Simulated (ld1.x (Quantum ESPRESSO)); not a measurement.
# Logarithmic derivatives: Ta (Z = 73), ultrasoft

Ta, ultrasoft, made with ld1.x (Quantum ESPRESSO) 7.5 (PBE, fully relativistic). Core [Kr] 4d10 4f14, reference 5s2 5p6 5d3 6s1 6p0 (charge +1). Waves: 5s (bound): rcut 1.40, rcutus 1.50 bohr; 6s (bound): rcut 1.40, rcutus 1.50 bohr; 5p (bound): rcut 2.20, rcutus 2.45 bohr; 6p (bound, empty): rcut 2.20, rcutus 2.45 bohr; 5d (bound): rcut 2.20, rcutus 2.60 bohr; 5d channel at 0.05 Ry: rcut 2.20, rcutus 2.60 bohr. Local part: all-electron potential smoothed inside 2.30 bohr (lloc = -1). Core correction: none. Augmentation charge: PSQ, inside the norm-conserving radii.

Open shells are filled in proportion to 2j + 1 (rel_dist='average').

The phase is arctan(r·u′/u) with u = r·R(r), unwrapped; energies in Ry, scanned from -8 to 5 Ry. A pole is an energy at which the radial function vanishes at the test radius. The pseudo phase is shifted by a multiple of π to meet the all-electron one at the reference energy, and phase errors are pseudo minus all-electron; the curves can meet again beyond the range given. Levels narrower than the energy grid can be missing from the lists of poles.

| channel | radius (bohr) | reference energy (Ry) | poles, all-electron | poles, pseudo | unbroken range about the reference energy with phases within 0.05 rad | phase error 1 Ry above the reference energy (rad) |
| --- | --- | --- | --- | --- | --- | --- |
| s | 2.87 | -0.85 | -5.86, 1.06 | -5.86, 1.04 | below 3.3 | -0.001 |
| p1/2 | 2.87 | -0.52 | -3.85, 2.16 | -3.85, 2.47 | below 3.4 | +0.014 |
| p3/2 | 2.87 | -0.47 | -3.18, 2.66 | -3.18, 1.64 | below 0.1 | -0.075 |
| d3/2 | 2.87 | -0.80 | -0.35, 4.96 | -0.35, 4.50 | below 1.8 | -0.000 |
| d5/2 | 2.87 | -0.75 | -0.26 | -0.26, 4.84 | the whole range | -0.000 |

Phases in the s channel:

| E (Ry) | all-electron | pseudo |
| --- | --- | --- |
| -8.00 | 1.434 | 1.434 |
| -7.76 | 1.431 | 1.431 |
| -7.52 | 1.428 | 1.428 |
| -7.28 | 1.425 | 1.425 |
| -7.04 | 1.421 | 1.421 |
| -6.80 | 1.417 | 1.417 |
| -6.56 | 1.412 | 1.412 |
| -6.32 | 1.405 | 1.405 |
| -6.08 | 1.391 | 1.391 |
| -5.84 | -1.671 | -1.671 |
| -5.60 | -1.730 | -1.730 |
| -5.36 | -1.740 | -1.740 |
| -5.12 | -1.748 | -1.748 |
| -4.88 | -1.755 | -1.755 |
| -4.64 | -1.763 | -1.763 |
| -4.40 | -1.771 | -1.771 |
| -4.16 | -1.780 | -1.780 |
| -3.92 | -1.790 | -1.790 |
| -3.68 | -1.802 | -1.802 |
| -3.44 | -1.816 | -1.816 |
| -3.20 | -1.832 | -1.832 |
| -2.96 | -1.851 | -1.851 |
| -2.72 | -1.875 | -1.875 |
| -2.48 | -1.906 | -1.906 |
| -2.24 | -1.946 | -1.946 |
| -2.00 | -2.002 | -2.003 |
| -1.76 | -2.085 | -2.086 |
| -1.52 | -2.219 | -2.220 |
| -1.28 | -2.461 | -2.462 |
| -1.04 | -2.927 | -2.927 |
| -0.80 | -3.592 | -3.592 |
| -0.56 | -4.073 | -4.073 |
| -0.32 | -4.324 | -4.324 |
| -0.08 | -4.463 | -4.464 |
| 0.16 | -4.550 | -4.551 |
| 0.40 | -4.610 | -4.611 |
| 0.64 | -4.654 | -4.656 |
| 0.88 | -4.689 | -4.691 |
| 1.12 | -4.719 | -4.721 |
| 1.36 | -4.745 | -4.748 |
| 1.60 | -4.769 | -4.773 |
| 1.84 | -4.792 | -4.797 |
| 2.08 | -4.814 | -4.821 |
| 2.32 | -4.838 | -4.848 |
| 2.56 | -4.865 | -4.878 |
| 2.80 | -4.895 | -4.913 |
| 3.04 | -4.931 | -4.958 |
| 3.28 | -4.976 | -5.020 |
| 3.52 | -5.037 | -5.111 |
| 3.76 | -5.125 | -5.261 |
| 4.00 | -5.264 | -5.551 |
| 4.24 | -5.511 | -6.134 |
| 4.48 | -5.974 | -6.843 |
| 4.72 | -6.618 | -7.251 |
| 4.96 | -7.088 | -7.452 |

The run behind this needed 2.7 s (wall time) on one thread (processor not recorded).
